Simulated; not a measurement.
`C=N[SiH](N)[SiH3]`, charge 0, multiplicity 1.

Question: Give a relaxed structure at PBE0-D4/def2-TZVP. (Best estimate.)

Answer: Computed: 
Cartesian coordinates in Å:
```
C 1.360 2.051 0.178
N 1.225 0.801 0.198
Si -0.315 -0.007 0.419
N -0.309 -1.170 1.674
Si -0.764 -1.082 -1.612
H 2.345 2.504 0.012
H 0.531 2.764 0.321
H -1.360 1.003 0.777
H 0.236 -2.012 1.584
H -0.361 -0.874 2.636
H 0.135 -2.258 -1.782
H -2.172 -1.563 -1.649
H -0.549 -0.156 -2.757
```
This is one stationary point; other conformers may exist.

Wall-clock time of a run on this molecule (13 atoms): PBE0-D4/def2-TZVP relaxation, 46 s. It ran on 4 threads of Arm Neoverse V1. The host was shared with other jobs. The program was a development build.
